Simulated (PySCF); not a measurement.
## Lr¹⁰⁰⁺ (lawrencium, charge +100) across methods

[He] 2s1, 2S determinant. All numbers are calculated (PySCF 2.14, the spin-free X2C one-electron Hamiltonian (Gaussian nucleus), in an even-tempered Gaussian basis (17 s from 100 bohr⁻², ratio 2.2; 8 p from 150 bohr⁻², ratio 2.4; 5 d from 460 bohr⁻², ratio 2.4; 5 f from 690 bohr⁻², ratio 2.4; 4 g from 1000 bohr⁻², ratio 2.4)).

| method | E (hartree) | mean ε 1s α (eV) | mean ε 1s β (eV) | mean ε 2s α (eV) | Σ⟨r²⟩ (bohr²) | ⟨S²⟩ |
| --- | --- | --- | --- | --- | --- | --- |
| LDA | -14242.10 | -168876.7 | -168804.8 | -43568.4 | 0.002793 | 0.750 |
| TPSS | -14257.72 | -169084.9 | -169015.3 | -43613.6 | 0.002789 | 0.750 |
| PBE0 | -14257.25 | -169283.3 | -169193.9 | -43656.9 | 0.002789 | 0.750 |
| r2SCAN0 | -14255.79 | -169352.3 | -169259.0 | -43666.1 | 0.002790 | 0.750 |
| PBE | -14258.56 | -169038.3 | -168972.1 | -43606.4 | 0.002789 | 0.750 |
| r2SCAN | -14256.60 | -169130.3 | -169058.9 | -43618.6 | 0.002790 | 0.750 |

(1) Estimate the same row for UHF.

Results:

(1) E (hartree) = -14253.31112; mean ε 1s α (eV) = -170017.7; mean ε 1s β (eV) = -169858.5; mean ε 2s α (eV) = -43808.1; Σ⟨r²⟩ (bohr²) = 0.002790; ⟨S²⟩ = 0.750.
